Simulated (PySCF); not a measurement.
Species: Ag(NCMe)Cl, C2H3AgClN (singlet state).
SMILES: `CC#[N]->[Ag][Cl]`

Computed with PySCF 2.14.0, density-fitted response routines, TDDFT PBE0/def2-SVPD, vertical, gas phase, core orbitals frozen in the response, def2 core potentials past Kr. Geometry: PBE0-D3(BJ)/def2-SVP; no solvent, vibrations or thermal averaging. Spin–orbit coupling is left out.

Question: List the vertical singlet excitations with oscillator strengths and describe the spectrum.

Answer: 

```csv
state,E (eV),λ (nm),f,symmetry,"main configurations (H = HOMO, L = LUMO)"
S1,4.87,254.5,0.0000,–,H-1/H→L/L+1 (≥95%)
S2,4.89,253.7,0.0000,–,H-1/H→L/L+1 (≥77%)
S3,4.89,253.7,0.0000,–,H-1/H→L/L+1 (≥77%)
S4,5.09,243.4,0.120,A1,H-1/H→L/L+1 (≥90%)
S5,5.15,240.6,0.0067,E,H-2→L/L+1 (≥89%)
S6,5.15,240.6,0.0067,E,H-2→L/L+1 (≥89%)
S7,5.26,235.9,0.026,E,"H-1/H→L+2 (≥62%), H-1/H→L+3 (≥24%)"
S8,5.26,235.9,0.026,E,"H-1/H→L+2 (≥62%), H-1/H→L+3 (≥24%)"
S9,5.81,213.3,0.086,A1,"H-2→L+2 (82%), H-2→L+3 (8%)"
```

Triplets (Tamm–Dancoff): T1 4.76 eV, H-1/H→L/L+1 (≥89%); T2 4.82 eV, H-1/H→L/L+1 (≥78%); T3 4.82 eV, H-1/H→L/L+1 (≥78%).

The lowest singlet lies at 4.87 eV (255 nm, ultraviolet) and is dark (f under 0.0005); its leading configuration is HOMO-1/HOMO→LUMO/LUMO+1 (≥95%). The strongest level in the table is S4 at 5.09 eV (243 nm, f = 0.120). S2/S3, S5/S6 and S7/S8 lie within about 0.01 eV of each other in each set; the point group C3v has degenerate representations, and within a degenerate level the listed configurations can mix freely. For S1 the Löwdin share of silver is 12% in HOMO and 10% in LUMO; for S4 the Löwdin share of silver is 12% in HOMO and 10% in LUMO+1. Weighted by f, the mean energy of these states is 5.35 eV. Orbital energies (eV): HOMO-3 -9.31, HOMO-2 -7.22, HOMO-1 -6.77, HOMO -6.77, LUMO -1.03, LUMO+1 -1.03, LUMO+2 -0.61. Symmetry labels in C3v follow from the direction of the transition dipole and are given only for states with f of 0.002 or more. Orbitals of the list HOMO-3 to LUMO+2 that lie within 0.01 eV of each other are written together with a slash and their weights summed (≥ marks a lower bound); for degenerate orbitals outside that list single weights are arbitrary. The window holds the lowest 10 singlets. The highest level found (5.94 eV, f 0.012 so far) is left out, since the window may have cut off a degenerate partner.

Timing: the TDDFT PBE0/def2-SVPD run behind this (8 atoms in its input) took 11 s on one thread (processor not recorded).
